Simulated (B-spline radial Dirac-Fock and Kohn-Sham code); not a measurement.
Magnetic form factor of the 3d shell of Lr⁷⁸⁺

System: Lr⁷⁸⁺, [Ar] 3d7.

The run's input, task.json:

```json
{"items": [{
  "Z": 103,
  "q": 78,
  "cfg": [[1, 0, 2], [2, 0, 2], [2, 1, 6], [3, 0, 2], [3, 1, 6], [3, 2, 7]],
  "A": 266,
  "rrms": 5.9465,
  "do": ["scatter"],
  "s": [0.0, 0.04, 0.05, 0.06, 0.07, 0.09, 0.11, 0.13, 0.15, 0.19, 0.23, 0.27, 0.33, 0.4, 0.48, 0.58, 0.71, 0.85, 1.03, 1.25, 1.51, 1.83, 2.21],
  "pz": [0, 0.1, 0.14, 0.19, 0.26, 0.35, 0.49, 0.67, 0.91, 1.3, 1.7, 2.4, 3.2, 4.4, 6.1, 8.3, 11.0, 16.0, 21.0, 29.0, 40.0],
  "hv_scatter": [2000, 5000, 10000, 17479.3, 30000, 100000, 200000, 500000]
}]}
```

Run with: `python xray_run.py task.json out`

These are calculated numbers from a radial finite-basis atomic code; the model is configuration-average Dirac-Fock orbitals. ⟨j_K⟩ is the integral of the 3d radial density with the spherical Bessel function j_K(4πsr), s = sin θ/λ.

```
s (Å⁻¹)    ⟨j0⟩    ⟨j2⟩    ⟨j4⟩
      0  1.0000  0.0000  0.0000
   0.04  0.9998  0.0001  0.0000
   0.05  0.9997  0.0001  0.0000
   0.06  0.9996  0.0002  0.0000
   0.07  0.9995  0.0002  0.0000
   0.09  0.9991  0.0004  0.0000
   0.11  0.9987  0.0005  0.0000
   0.13  0.9981  0.0008  0.0000
   0.15  0.9975  0.0010  0.0000
   0.19  0.9960  0.0016  0.0000
   0.23  0.9941  0.0023  0.0000
   0.27  0.9919  0.0032  0.0000
   0.33  0.9880  0.0048  0.0000
    0.4  0.9824  0.0070  0.0000
   0.48  0.9747  0.0101  0.0000
   0.58  0.9633  0.0146  0.0001
   0.71  0.9455  0.0216  0.0002
   0.85  0.9228  0.0304  0.0004
   1.03  0.8887  0.0434  0.0008
   1.25  0.8405  0.0614  0.0017
   1.51  0.7760  0.0848  0.0035
```

Radial moments of the shell: ⟨r²⟩ = 0.01510, ⟨r⁴⟩ = 0.0003833, ⟨r⁶⟩ = 1.469e-05 in powers of bohr.
